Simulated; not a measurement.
## Which method gave which barrier?

Saddle point of CH₄BClO, closed shell (CH₄BClO ([CH3][B]([OH])[Cl]) → CH₂BCl ([CH2][B][Cl]) + H₂O (still joined by a long B–O bond); bonds formed: O2–H4; bonds broken: C3–H4; bonds weakened to dative contacts: B1–O2), PBE0-D4/def2-TZVP structure:

B1  (0.060, 0.497, 0.436)
O2  (-0.365, -0.878, 1.004)
C3  (0.324, 0.259, -0.964)
H4  (0.212, -1.011, 0.016)
Cl5  (0.398, 1.730, 1.622)
H6  (-1.315, -1.057, 1.011)
H7  (0.996, 0.861, -1.565)
H8  (-0.309, -0.401, -1.560)
(Å)

Program: an electronic-structure code. Basis: def2-TZVPP, with def2-QZVPP for the basis limit. Cores are frozen in the correlated methods. Extrapolation: Hartree–Fock as exp(−7.88 √X), correlation as X^−2.97. Four methods, as single points on the PBE0-D4 structures, gave these electronic barriers from the start structure: 3.262, 3.676, 4.019, 4.462 eV.

Problem. The methods were, in alphabetical order, BHLYP-D4, HF, PBE0-D4, SPW92. Which gave which? (A judgement: the text doesn't fix the answer.)

Solution. Computed: SPW92 3.262; PBE0-D4 3.676; BHLYP-D4 4.019; HF 4.462 eV. For comparison, CCSD(T) at an estimated basis limit (MP2 extrapolated from triple and quadruple zeta, plus CCSD(T) − MP2 in triple zeta) gives 3.798 eV.

No T1 diagnostic of these runs exceeds 0.013.

Labels in which every atom is bracketed show which atoms are joined, not bond orders.

For scale, one of the runs: CCSD(T)/def2-TZVPP, 191 basis functions, launched by `dft run in.yaml --threads 2 --pin off --events-out ev --progress --plain --max-ram 4352MiB`. Time: 66 s of wall clock on 2 CPU threads of an Arm Neoverse V2; the host was shared. Peak host memory: 2.1 GiB.
